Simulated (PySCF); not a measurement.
C4H7N2Si (doublet state).
Geometry (PBE0-D3(BJ)/def2-SVP, Å), atoms numbered from 1 in this order:
```xyz
14
C4H7N2Si angstrom
Si    -2.5740   -0.8543    0.8932
C     -1.3098   -0.0740   -0.3082
C      0.0622   -0.2299    0.1930
C      0.8326    0.7074    1.0309
N      1.9986    0.1805    1.3038
C      1.9460   -1.0362    0.6661
N      0.8102   -1.3128   -0.0014
H     -3.9477   -0.6397    0.3457
H     -2.2988   -2.3116    1.0303
H     -2.4649   -0.1924    2.2274
H     -1.4249   -0.6003   -1.2690
H     -1.5801    0.9860   -0.4354
H      0.5206    1.6940    1.3843
H      2.7861   -1.7345    0.7018
```

The hyperfine couplings belong to this conformer and change with its torsions.

As a line formula: `[SiH3]CC1=CN=C[N]1` [radical].

Computed with PySCF, UKS B3LYP, IGLO-III on C N Si, pcH-1 on H, non-relativistic, mean-field spin-orbit, GIAO. The structure is a single PBE0-D3(BJ)/def2-SVP conformer in the gas phase; no vibrational or solvent corrections. No stability test was run, so a lower SCF solution isn't excluded.

**Question.** Break the g tensor into its mass correction, gauge correction and orbital-Zeeman/spin–orbit terms.

**Answer.** 
```csv
Δg (ppm),1,2,3
relativistic mass correction,-139,-139,-139
gauge correction,34,11,28
orbital Zeeman/spin–orbit,-599,-55,768
total,-704,-184,657
```

So g = 2.00162, 2.00214, 2.00298 and g_iso = 2.00224; the tensor is rhombic: the two nearest values differ by 38 % of g3 − g1. Axes: g3 points within 13° of the C3–C4 bond.

**Question.** What are the electron Larmor frequencies g μB B/h along the three axes at 1200 mT?

**Answer.** 33.6181, 33.6269, 33.6410 GHz for g1, g2 and g3, a range of 22.9 MHz.

**Question.** What effective moment and Curie constant follow for a powder?

**Answer.** With the mean of g² = 4.0090 and S(S+1) = 0.75: μ_eff = √(⟨g²⟩S(S+1)) = 1.734 μB and χT = 0.12505·⟨g²⟩·S(S+1) = 0.376 cm³ K/mol (cgs; spin-Hamiltonian part alone).

**Question.** In a frozen sample, at which fields do the three g values resonate at 9.5, 34, 94 and 263 GHz (hyperfine left aside), and which band first spreads them over more than twice a line width of 1.0 mT?

**Answer.** 
| band | GHz | B(g3) mT | B(g2) mT | B(g1) mT | spread mT |
| --- | --- | --- | --- | --- | --- |
| X | 9.5 | 338.87 | 339.01 | 339.10 | 0.23 |
| Q | 34.0 | 1212.81 | 1213.32 | 1213.63 | 0.82 |
| W | 94.0 | 3353.05 | 3354.46 | 3355.33 | 2.28 |
| J | 263.0 | 9381.42 | 9385.36 | 9387.80 | 6.38 |

The spread grows in proportion to the frequency. W band is the first where it exceeds 2.0 mT.

The Mulliken spin populations are largest on C6 (+0.49), C3 (+0.40), C4 (+0.32) and N7 (-0.14). Three atoms exceed +0.15.

The HOMO–LUMO gaps are 6.75 eV among the α and 3.60 eV among the β orbitals.

Hardware: one thread of an Arm Neoverse N1 (shared host). Cost: 3.0 min of wall time.
